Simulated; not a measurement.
Q: Charge is removed step by step from the 2p level of N, starting from [He] 2s2 2p3. All-electron calculation, non-relativistic Kohn-Sham, PBE, spin-unpolarised, spherical densities, point nucleus. Program: a radial shooting solver on a logarithmic mesh with Libxc functionals. At the starting occupation the eigenvalue is -7.095 eV. Estimate the energy to remove one whole electron from this level, the eigenvalue at the end, and how far E(n) bends from a straight line.

A: Delta-SCF 13.597 eV; final eigenvalue -20.693 eV; the deviation from the straight line is -1.702 eV at 0.5 electron removed, the largest on the grid computed. Slater's transition state (half an electron removed) gives 13.449 eV. Integrating minus the eigenvalue over the occupation (Janak's theorem) gives 13.597 eV. The mean slope of the eigenvalue, de/dn, is 13.6 eV per electron. Ionisation energy of N in the NIST Atomic Spectra Database: 14.534 eV (measured).

Beside tabulated values, note that spin-unpolarised runs miss the spin-polarisation part of the exchange energy of open shells.

Time and hardware: 5 timed runs behind this took 0.03 to 0.04 s of wall time each (median 0.04 s), on one thread (processor not recorded).
